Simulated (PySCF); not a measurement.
ThN: from constants to spectrum

ROHF-SCS-MP2 constants of ThN, doublet, about 0.3 electrons in the 5f shell (Mulliken) (basis Th ANO-RCC-VDZP, N ANO-RCC-VDZP; spin-free X2C with a Gaussian nucleus; PySCF 2.14; masses 232.0380 and 14.0031 u):

```
ωe   : 881.1 cm⁻¹
ωexe : 3.66 cm⁻¹
Be   : 0.35985 cm⁻¹
αe   : 0.00195 cm⁻¹
```

Problem. What force constant and bond length do these constants imply?

Solution. Reduced mass μred = 13.206 u; k = 5.8918×10⁻⁷·μred·ωe² (u, cm⁻¹, mdyn/Å) = 6.04 mdyn/Å; Re = √(16.8576/(μred·Be)) (u, cm⁻¹, Å) = 1.883 Å.

Problem. Estimate the centrifugal constant D from the Kratzer relation and find the Dunham coefficient a1.

Solution. D = 4Be³/ωe² = 2.4e-07 cm⁻¹; a1 = −1 − αeωe/(6Be²) = -3.21.

Correlated steps freeze 35 core orbitals. Spin–orbit coupling is left out, which matters for elements this heavy, above all for dissociation energies. With d or f electrons several states lie close, and the lowest PBE0 determinant need not be the measured ground state.
